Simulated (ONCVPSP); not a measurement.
# An odd input for ONCVPSP 4.0.1 (curium)

Command:

```bash
oncvpsp.x < Cm.dat > Cm.out
```

Input:

```
# ATOM AND REFERENCE CONFIGURATION
# atsym  z   nc   nv     iexc    psfile
  Cm 96.00   13    5        3      upf
#
#   n    l    f
    1    0    2.00
    2    0    2.00
    2    1    6.00
    3    0    2.00
    3    1    6.00
    3    2   10.00
    4    0    2.00
    4    1    6.00
    4    2   10.00
    4    3   14.00
    5    0    2.00
    5    1    6.00
    5    2   10.00
    5    3    7.00
    6    0    2.00
    6    1    6.00
    6    2    1.00
    7    0    1.00
#
# PSEUDOPOTENTIAL AND OPTIMIZATION
# lmax
    3
#
#   l,   rc,      ep,       ncon, nbas, qcut
    0    2.45    0.00    7    8    4.70
    1    2.30    0.00    4    8    6.50
    2    2.55    0.00    4    7    3.20
    3    0.95    0.00    3    8   12.00
#
# LOCAL POTENTIAL
# lloc, lpopt,  rc(5),   dvloc0
    3    5    0.95    0.00
#
# VANDERBILT-KLEINMAN-BYLANDER PROJECTORs
# l, nproj, debl
    0    2    3.70
    1    2    2.60
    2    3    1.30
    3    0    1.60
#
# MODEL CORE CHARGE
# icmod, fcfact, rcfact
    1    0.25    0.00
#
# LOG DERIVATIVE ANALYSIS
# epsh1, epsh2, depsh
   -4.00    5.00    0.02
#
# OUTPUT GRID
# rlmax, drl
    6.00    0.01
#
# TEST CONFIGURATIONS
# ncnf
    4
# nvcnf
#   n    l    f
    5
    5    3    7.00
    6    0    2.00
    6    1    6.00
    6    2    1.00
    7    0    2.00
#
    5
    5    3    7.00
    6    0    2.00
    6    1    6.00
    6    2    1.00
    7    0    0.00
#
    5
    5    3    7.00
    6    0    2.00
    6    1    6.00
    6    2    0.00
    7    0    0.00
#
    6
    5    3    7.00
    6    0    2.00
    6    1    6.00
    6    2    1.00
    7    0    0.00
    7    1    2.00
#
```

This is an input that runs to its end, with one change: ncon of l = 0 set to 7. The unchanged file is no sound one. Note: ghosts flagged at negative energy: s at -319.6 eV, p at -114.4 eV; GHOST(+) flagged for d at 76.4 eV. A true bound ghost makes a file unfit for plane-wave use.

**Question.** How does the run end?

**Answer.** The program refuses the input: "test_data: must have 3 <= ncon <= 5, l= 0".

```
ONCVPSP  (Optimized Norm-Conservinng Vanderbilt PSeudopotential)
scalar-relativistic version 4.0.1

test_data: must have 3 <= ncon <= 5, l=   0
test_data: must have ncon+3 <= nbas <= ncon+5, l=   0
 for nproj=2
ERROR: test_data found   2 ERROR; stopping
```
